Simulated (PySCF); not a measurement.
## Radial density of Ra (radium, neutral)

B3LYP, [Rn] 7s1 7p1, high-spin 3P determinant (an excited configuration). Computed with PySCF 2.14 in aug-cc-pwCVTZ-X2C (12s11p9d5f, 125 functions), with scalar relativity by spin-free X2C-1e.

| r (bohr) | 4πr²ρ (e/bohr) | 4πr²(ρα − ρβ) |
| --- | --- | --- |
| 0.0181 | 109.6 | 0.0008 |
| 0.0305 | 143.4 | 0.0037 |
| 0.0513 | 165.7 | 0.0021 |
| 0.0863 | 135.1 | 0.0029 |
| 0.145 | 153.0 | 0.0041 |
| 0.244 | 98.40 | 0.0134 |
| 0.410 | 86.21 | 0.0011 |
| 0.690 | 34.33 | 0.0236 |
| 1.16 | 14.82 | 0.0638 |
| 1.95 | 5.717 | 0.0160 |
| 3.29 | 1.032 | 0.2830 |
| 5.53 | 0.3915 | 0.3841 |
| 9.30 | 0.06998 | 0.0700 |
| 15.6 | 0.001230 | 0.0012 |

Densities and radii are taken from the X2C orbitals without a picture-change correction, which distorts them close to the nucleus.

Spin-orbit coupling, absent here, splits the open shell strongly.
